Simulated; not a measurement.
Consider the formal exchange of groups at the Al–Cl bond: `[Cl][Al]([Br])[Br]` + `CCC(C)Br` → `[Br][Al]([Br])[Br]` + `CCC(C)Cl`.

Gas-phase electronic energies from the program, PBE0-D4/def2-TZVP geometries. CCSD(T)/CBS is the MP2 limit (def2-TZVPP, def2-QZVPP) plus CCSD(T) − MP2 in def2-TZVPP, frozen cores. Functionals use def2-TZVPP. B3LYP here is the variant with VWN-RPA as its local correlation; programs differ in this. HSE06 is defined as in plane-wave codes. For Br outer-core shells are correlated without core-valence functions, which leaves a few kJ/mol of doubt a bond. Scalar relativity is left out up to krypton. Each species was taken in one conformer, which may not be the lowest.

| level | ΔE (kcal/mol) | difference from CCSD(T)/CBS |
| --- | --- | --- |
| LDA (SPW92) | 1.1 | -0.8 |
| revPBE-D4 | 1.4 | -0.5 |
| BLYP-D4 | 2.2 | 0.3 |
| r2SCAN-D4 | 1.7 | -0.2 |
| B97M-V | 2.5 | 0.6 |
| PBE0-D4 | 1.2 | -0.7 |
| B3LYP-D4 | 1.8 | -0.1 |
| r2SCAN0-D4 | 1.4 | -0.5 |
| HSE06-D4 | 1.1 | -0.8 |
| BHLYP-D4 | 1.4 | -0.5 |
| CAM-B3LYP-D4 | 1.6 | -0.3 |
| ωB97M-V | 1.6 | -0.3 |
| B2PLYP | 2.0 | 0.1 |
| PBE-QIDH | 1.4 | -0.5 |
| revPBE | 1.4 | -0.5 |
| BLYP | 2.1 | 0.2 |
| r2SCAN | 1.7 | -0.2 |
| PBE0 | 1.1 | -0.8 |
| B3LYP | 1.7 | -0.2 |
| r2SCANh | 1.6 | -0.3 |
| r2SCAN0 | 1.3 | -0.6 |
| HSE06 | 1.1 | -0.8 |
| BHLYP | 1.4 | -0.5 |
| CAM-B3LYP | 1.5 | -0.4 |
| LC-ωPBE | 1.0 | -0.9 |
| RPA@PBE/def2-TZVPP | 2.4 | 0.5 |
| MP2/def2-SVP | 1.4 | -0.5 |
| CCSD/def2-SVP | 1.0 | -0.9 |
| CCSD(T)/def2-SVP | 1.2 | -0.7 |
| HF/def2-TZVPP | 0.9 | -1.0 |
| MP2/def2-TZVPP | 2.6 | 0.7 |
| SCS-MP2/def2-TZVPP | 2.4 | 0.5 |
| CCSD/def2-TZVPP | 2.2 | 0.3 |
| CCSD(T)/def2-TZVPP | 2.3 | 0.4 |
| HF/def2-QZVPP | 0.9 | -1.0 |
| MP2/def2-QZVPP | 2.3 | 0.4 |
| SCS-MP2/def2-QZVPP | 2.2 | 0.3 |
| HF/CBS(def2) | 0.9 | -1.0 |
| MP2/CBS(def2) | 2.1 | 0.2 |
| CCSD/CBS(def2) | 1.8 | -0.1 |
| CCSD(T)/CBS | 1.9 | 0 |

(1) What do rigid-rotor, harmonic-oscillator terms from PBE0-D4/def2-TZVP frequencies (298.15 K, 1 bar) make of the CCSD(T)/CBS value? (Estimate.)

Largest T1 diagnostic among the species: 0.009.

Answers

(1) The program gave: ΔZPE = +0.1 kcal/mol, ΔH = +2.0 kcal/mol, ΔS = -9 J/(mol·K), ΔG = +2.6 kcal/mol.

In def2-TZVPP, CCSD(T) changes the Hartree–Fock value by +1.4 kcal/mol (the triples alone add +0.1 kcal/mol) and MP2 changes it by +1.7 kcal/mol. Leaving LDA and LC-ωPBE aside and taking each functional with its dispersion term where it has one, the values spread over 1.4 kcal/mol, from HSE06-D4 to B97M-V.

CCSD(T)/CBS has its own doubt, a few kJ/mol and more with outer-core shells, so smaller differences from it don't rank the levels.

Wall times of runs on species here (4 to 14 atoms): BLYP-D4/def2-TZVPP single point (4 runs), 1.8 to 4 s each on 2 to 4 threads, plus one NVIDIA H100 GPU for one of the runs; r2SCAN-D4/def2-TZVPP single point (4 runs), 4.9 to 7.5 s each on 2 to 4 threads, plus one NVIDIA H100 GPU for one of the runs; CCSD(T)/def2-QZVPP single point, 8.5 s on one NVIDIA H100 GPU, with 2 threads; PBE0-D4/def2-TZVP vibrational analysis (4 runs), 98 s to 5 min each on 2 to 4 threads, plus one NVIDIA H100 GPU for one of the runs. They ran on various AMD EPYC and Arm Neoverse processors (where recorded). Some hosts and some GPUs were shared, so the times are rough. The program was a development build.
